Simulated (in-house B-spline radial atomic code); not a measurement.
RPA and G0W0 on LDA VWN5: Po⁶⁺

Configuration [Xe] 4f14 5d10, mean-field start LDA VWN5. Computed with a B-spline radial code for spherical atoms: all electrons, scalar-relativistic (spin-free one-electron X2C), finite nucleus, each spin shell either full or empty, empty states to l = 9 with an (l + 1/2)⁻⁴ tail; G0W0 by contour deformation at full frequency.

Without the two-electron picture change, the correlation of inner shells comes somewhat too large for so heavy an element.

Command:
```bash
python run_gw.py task.json out
```
Settings (radii: box in bohr, nucleus in fm):
```
Z                        84
electrons                78
configuration            [Xe] 4f14 5d10
hamiltonian              x2c
method                   lda,vwn
lmax                     9
rms_radius               5.5628
spin_polarised           False
box_radius               9.29
intervals                66
```

Cost of the run: 6.9 s on 1 thread of Arm Neoverse N1, with other jobs on the host.

Energies (hartree):

```tsv
term	value
mean-field total	-22176.81932
Hartree-Fock functional on these orbitals	-22183.89834
direct second order	-8.0134
second-order exchange	1.9828
SOSEX correction	1.8821
```

What is the RPA correlation energy, and what remains with SOSEX?

RPA gives -7.1291 hartree (-2.49 eV per electron); RPA + SOSEX gives -5.247, and the second-order doubles -6.0306 hartree (no singles). SOSEX takes back 26 % of the RPA value.

Quasi-particle levels (eV):

```json
{"level": "5d", "occupied": "yes", "mean field": "-101.33", "Σx - vxc": "-9.45", "Σc": "?", "QP weight": "?", "G0W0": "?"}
{"level": "4f", "occupied": "yes", "mean field": "-243.41", "Σx - vxc": "-28.55", "Σc": "9.70", "QP weight": "0.864", "G0W0": "-262.25"}
{"level": "6s", "occupied": "no", "mean field": "-78.03", "Σx - vxc": "9.19", "Σc": "-2.72", "QP weight": "0.975", "G0W0": "-71.57"}
```

G0W0 = mean field + (Σx - vxc) + Σc, with Σc (partial-wave tail included) taken at the quasi-particle energy. Only the outer levels were computed. Levels of low weight are left out.

Where does G0W0 put 5d?

At -111.10 eV, with Σc = -0.32 eV and a quasi-particle weight of 0.959. The tabulated removal energy is 108 ± 2 eV (NIST, tabulated theory); the calculation leaves out spin-orbit coupling, Breit and QED terms, and what these don't explain is the method's own error.
